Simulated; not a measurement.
Ni III, 26 electrons, occupied as [Ar] 3d8. Calculated with a radial shooting solver on a logarithmic mesh with Libxc functionals: scalar-relativistic Kohn-Sham, r2SCAN, spin-unpolarised, spherical densities, finite nucleus; meta-GGA in the generalised Kohn-Sham scheme; Fermi nuclear charge, rms radius 3.7757 fm.

Unscreened Slater integrals over Kohn-Sham orbitals (cm^-1).

F0(3d,3d): 212330
F2(3d,3d): 96969
F4(3d,3d): 60087
F0(3d,3p): 230960
F2(3d,3p): 108200
G1(3d,3p): 134010
G3(3d,3p): 80976
F0(3d,3s): 235950
G2(3d,3s): 101470
F0(3d,2p): 300130
F2(3d,2p): 56239
G1(3d,2p): 41536
G3(3d,2p): 23573
F0(3p,3p): 254720
F2(3p,3p): 127320
F0(3p,3s): 260640
G1(3p,3s): 172660
F0(3p,2p): 346680
F2(3p,2p): 68489
G0(3p,2p): 26417
G2(3p,2p): 27732
F0(3s,3s): 267100
F0(3s,2p): 355820
G1(3s,2p): 28887
F0(2p,2p): 931450
F2(2p,2p): 439260

Derived for the open shells (J is the average intra-shell exchange parameter used in DFT+U). 3d: Racah B = F2/49 - 5 F4/441 = 1298 cm^-1, C = 35 F4/441 = 4769 cm^-1, C/B = 3.67, F4/F2 = 0.620, J = (F2 + F4)/14 = 11220 cm^-1.

The calculation behind this took 0.08 s (wall time) on one thread (processor not recorded).
